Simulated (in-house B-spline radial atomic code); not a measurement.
Orbital energies and mean radii along the 92-electron series, configuration 1s2 2s2 2p6 3s2 3p6 3d10 4s2 4p6 4d10 4f14 5s2 5p6 5d10 5f5/2(6) 6s2 6p6. The effective charge is n√(-2ε), a non-relativistic measure. Computed with a B-spline radial code for spherical atoms: Dirac-Hartree-Fock, jj configuration that fills j = l - 1/2 first, finite nuclei.

For ions that NIST doesn't list, the configuration is carried over from the isoelectronic series.

```json
{"ion": "Fl22+", "Z": "114", "energy of 5d5/2 (Eh)": "-30.081", "mean radius of 5d5/2 (bohr)": "0.55873", "energy of 5p1/2 (Eh)": "-47.932", "mean radius of 5p1/2 (bohr)": "0.44044", "energy of 5f5/2 (Eh)": "-22.523", "mean radius of 5f5/2 (bohr)": "0.59857", "energy of 5p3/2 (Eh)": "-38.329", "mean radius of 5p3/2 (bohr)": "0.51617", "effective charge of 5d5/2": "38.782"}
{"ion": "Mc23+", "Z": "115", "energy of 5d5/2 (Eh)": "?", "mean radius of 5d5/2 (bohr)": "?", "energy of 5p1/2 (Eh)": "?", "mean radius of 5p1/2 (bohr)": "?", "energy of 5f5/2 (Eh)": "?", "mean radius of 5f5/2 (bohr)": "?", "energy of 5p3/2 (Eh)": "?", "mean radius of 5p3/2 (bohr)": "?", "effective charge of 5d5/2": "?"}
{"ion": "Lv24+", "Z": "116", "energy of 5d5/2 (Eh)": "?", "mean radius of 5d5/2 (bohr)": "?", "energy of 5p1/2 (Eh)": "?", "mean radius of 5p1/2 (bohr)": "?", "energy of 5f5/2 (Eh)": "?", "mean radius of 5f5/2 (bohr)": "?", "energy of 5p3/2 (Eh)": "?", "mean radius of 5p3/2 (bohr)": "?", "effective charge of 5d5/2": "?"}
{"ion": "Ts25+", "Z": "117", "energy of 5d5/2 (Eh)": "-35.449", "mean radius of 5d5/2 (bohr)": "0.53115", "energy of 5p1/2 (Eh)": "-55.999", "mean radius of 5p1/2 (bohr)": "0.41567", "energy of 5f5/2 (Eh)": "-27.349", "mean radius of 5f5/2 (bohr)": "0.56129", "energy of 5p3/2 (Eh)": "-44.402", "mean radius of 5p3/2 (bohr)": "0.49287", "effective charge of 5d5/2": "42.1"}
{"ion": "Og26+", "Z": "118", "energy of 5d5/2 (Eh)": "-37.322", "mean radius of 5d5/2 (bohr)": "0.52257", "energy of 5p1/2 (Eh)": "-58.862", "mean radius of 5p1/2 (bohr)": "0.40778", "energy of 5f5/2 (Eh)": "-29.042", "mean radius of 5f5/2 (bohr)": "0.55", "energy of 5p3/2 (Eh)": "-46.518", "mean radius of 5p3/2 (bohr)": "0.48555", "effective charge of 5d5/2": "43.198"}
```

(1) Fill in the row of Mc23+.

(2) Fill in the row of Lv24+.

(3) How does the screening of 5d5/2 change?

Results:

(1) energy of 5d5/2 (Eh): -31.828; mean radius of 5d5/2 (bohr): 0.54921; energy of 5p1/2 (Eh): -50.536; mean radius of 5p1/2 (bohr): 0.43199; energy of 5f5/2 (Eh): -24.09; mean radius of 5f5/2 (bohr): 0.58552; energy of 5p3/2 (Eh): -40.307; mean radius of 5p3/2 (bohr): 0.50817; effective charge of 5d5/2: 39.892.

(2) energy of 5d5/2 (Eh): -33.617; mean radius of 5d5/2 (bohr): 0.54002; energy of 5p1/2 (Eh): -53.224; mean radius of 5p1/2 (bohr): 0.42374; energy of 5f5/2 (Eh): -25.698; mean radius of 5f5/2 (bohr): 0.57311; energy of 5p3/2 (Eh): -42.332; mean radius of 5p3/2 (bohr): 0.50041; effective charge of 5d5/2: 40.998.

(3) Z less the effective charge goes from 75.22 at Z = 114 to 74.80 at Z = 118.

Timing: 5 timed runs behind this took 0.88 to 1.4 s of wall time each (median 1.1 s), on one thread (processor not recorded).
